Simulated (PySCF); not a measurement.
`[NH](C)[TlH2-][NH3+]`, CH$_{9}$N$_{2}$Tl: coupling constants with relativity

Cartesian coordinates in Å; atom numbers follow the order of the lines, from 1:
```xyz
13

C     1.9164    0.4195   -0.0310
N     0.7536   -0.2050    0.5578
Tl   -0.6693   -1.3056   -0.7139
N    -1.9476    0.6241    0.2647
H     1.6312    0.9712   -0.9435
H     2.3721    1.1653    0.6509
H     2.7343   -0.2694   -0.3309
H     1.0308   -0.7496    1.3735
H    -1.4041   -2.6177    0.1286
H    -0.5200   -0.7676   -2.3468
H    -1.0300    0.7884    0.7205
H    -2.6702    0.5020    0.9710
H    -2.1908    1.4275   -0.3112
```

Calculated values (PySCF 2.14.0): indirect couplings, PBE0/pcJ-1 (dyall-v2z on Tl), isolated molecule, Gaussian nuclear model, PBE0-D3(BJ)/def2-SVP geometry.

Non-relativistic values:
```
     coupling              atoms  J (Hz)
1J(205Tl,15N)           Tl3 – N2  -151.6
1J(205Tl,15N)           Tl3 – N4   117.6
 1J(205Tl,1H)       Tl3 – H9/H10  5094.6
2J(205Tl,13C)           Tl3 – C1   -26.3
 2J(205Tl,1H)           Tl3 – H8   -37.4
 2J(205Tl,1H)  Tl3 – H11/H12/H13   -17.9
 3J(205Tl,1H)     Tl3 – H5/H6/H7   108.9
```

What do two-component X2C with spin–orbit coupling give?

## Answers


```csv
coupling,atoms,with spin–orbit (Hz)
"1J(205Tl,15N)",Tl3 – N2,294.8
"1J(205Tl,15N)",Tl3 – N4,393.9
"1J(205Tl,1H)",Tl3 – H9/H10,12780.7
"2J(205Tl,13C)",Tl3 – C1,-79.2
"2J(205Tl,1H)",Tl3 – H8,28.5
"2J(205Tl,1H)",Tl3 – H11/H12/H13,-9.7
"3J(205Tl,1H)",Tl3 – H5/H6/H7,317.8
```

The largest listed coupling, 1J(205Tl,1H), ends at 2.51 times its non-relativistic value. Equivalent partners are averaged, as under fast rotation. In the static structure 2J(205Tl,1H) spreads over -10.7, -11.5, -6.8 Hz. In the static structure 3J(205Tl,1H) spreads over 155.8, 744.6, 53.1 Hz.

Of two timed runs behind this (inputs of 13 atoms), the shorter needed 3.7 min of wall time and the longer 5.6 min, on one thread of Intel Xeon Platinum 8488C. The hosts were shared, so the times are rough.
